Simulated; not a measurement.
The numbers below are computed, except where a source is named.
Task: The hassium ion Hs2+, [Rn] 5f14 6d5 7s1. Level of theory: non-relativistic Kohn-Sham, exchange-only B88, spin-polarised, spherical densities, point nucleus (a radial shooting solver on a logarithmic mesh with Libxc functionals). Every spin shell is full or empty, so the densities are truly spherical. Functionals are evaluated on that one density, not self-consistently. Rank these orbital-free kinetic functionals by their error against the exact value of the orbitals, and give that value: Thomas-Fermi, von Weizsacker, LC94, Perdew 92, Pearson, LKT, DePristo-Kress, Ernzerhof.

Result: Exact: 37553.5 hartree. From best to worst, with 100 (|E| - |E exact|)/|E exact| (equal figures are ties): LC94 +0.04, DePristo-Kress -0.19, Ernzerhof -0.44, Perdew 92 -0.62, Pearson -0.74, Thomas-Fermi -4.18, LKT +14.23, von Weizsacker -68.01.

Time and hardware: the calculation behind this needed 0.25 s of wall time on one thread (processor not recorded).
